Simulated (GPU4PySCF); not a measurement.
Al2(mu-Me)2(OMe)4 (C6H18Al2O4), SMILES C[O][Al]([CH3])[O]C.C[O][Al]([CH3])[O]C (of the two monomers; the molecule is their bridged dimer), neutral, multiplicity 1.

The structure is a stationary point at ωB97X-D3(BJ)/def2-TZVP. The isomer is the one that the SMILES or the coordinates give; other isomers of the formula were not compared. One conformer was computed; it need not be the lowest.

Vertical ionisation energy (IE) and electron affinity (EA) in eV. Rows of orbital energies are one-electron estimates. Where ΔSCF, EOM or ADC give a negative EA the extra electron is unbound and the value depends on the basis.

```csv
level,IE,EA
"−ε(HOMO), −ε(LUMO), CAM-B3LYP/def2-TZVPD (GPU4PySCF)",9.12,-0.38
"−ε(HOMO), −ε(LUMO), PBE/def2-TZVPD (GPU4PySCF)",6.09,0.84
```
